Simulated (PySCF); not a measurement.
# Excitation energy of At⁺ by level of theory

At⁺ [Xe] 4f14 5d10 6s2 6p4 (3P) → At⁺ [Xe] 4f14 5d10 6s2 6p3 7s1 (5S), as a difference of total energies. Calculation: PySCF 2.14, in aug-cc-pVTZ-DK3; scalar relativity by spin-free X2C-1e. Correlated levels: valence: [Xe] 4f14 5d10 frozen. The calculations carry no spin-orbit coupling.

| method | excitation energy (eV) |
| --- | --- |
| UHF | 7.982 |
| MP2 (valence) | 8.221 |
| SCS-MP2 (valence) | 8.434 |
| CCSD (valence) | 8.327 |
| CCSD(T) (valence) | 8.324 |

Q: How much does correlation contribute at CCSD(T) (valence)?

A: 8.324 − (7.982) = 0.342 eV, measured against UHF.

Spin-orbit coupling is strong in these open shells (close to jj coupling). The scalar numbers leave it out and a first-order estimate fails, so it can dominate the gap to the real levels.

The promoted electron is Rydberg-like, and one or two diffuse shells describe it only roughly, which tends to raise the upper state.
